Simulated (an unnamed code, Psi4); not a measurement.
Input for Psi4:
```
memory 2 GB

molecule mol {
1 2
B     1.535697    0.503396    0.901710
H     2.269478   -0.312641    0.463460
H     1.510946    1.656755    0.645090
H     1.780757    0.491306    2.066936
C    -0.035454   -1.433897   -0.839591
S    -0.192965   -0.115553    0.391724
C    -1.043954    1.160184   -0.571210
H     0.501587   -1.071700   -1.712349
H    -1.028894   -1.767646   -1.127526
H     0.504885   -2.260476   -0.386603
H    -0.468213    1.409132   -1.458801
H    -1.160342    2.039684    0.055930
H    -2.024808    0.789729   -0.857462
}

set {
  basis sto-3g
  reference uhf
  scf_type pk
  puream true
  d_convergence 1e-8
}

energy('scf')
print_variables()
```

Q: Give the equivalent unnamed-code input.

A: This is not unique; one that fits is 
Unnamed-code input:
```yaml
crystal:
  periodic: [false, false, false]
  atoms:
    - {symbol: B, position_ang: [1.53569750, 0.50339608, 0.90170953]}
    - {symbol: H, position_ang: [2.26947808, -0.31264101, 0.46345974]}
    - {symbol: H, position_ang: [1.51094577, 1.65675489, 0.64509008]}
    - {symbol: H, position_ang: [1.78075704, 0.49130582, 2.06693631]}
    - {symbol: C, position_ang: [-0.03545359, -1.43389707, -0.83959053]}
    - {symbol: S, position_ang: [-0.19296500, -0.11555288, 0.39172388]}
    - {symbol: C, position_ang: [-1.04395379, 1.16018410, -0.57121011]}
    - {symbol: H, position_ang: [0.50158706, -1.07170031, -1.71234854]}
    - {symbol: H, position_ang: [-1.02889360, -1.76764552, -1.12752643]}
    - {symbol: H, position_ang: [0.50488526, -2.26047565, -0.38660315]}
    - {symbol: H, position_ang: [-0.46821260, 1.40913193, -1.45880108]}
    - {symbol: H, position_ang: [-1.16034198, 2.03968365, 0.05592959]}
    - {symbol: H, position_ang: [-2.02480825, 0.78972950, -0.85746241]}
basis:
  gaussian:
    orbitals: STO-3G
hamiltonian:
  xc: hf
total_charge: 1
magnetization: {spin_polarized: true, initial_magnetization: 1}
accuracy: high
```

Both were run: Psi4 gave -497.311404 Eh and the unnamed code -497.311404 Eh, 0.000 mEh apart.
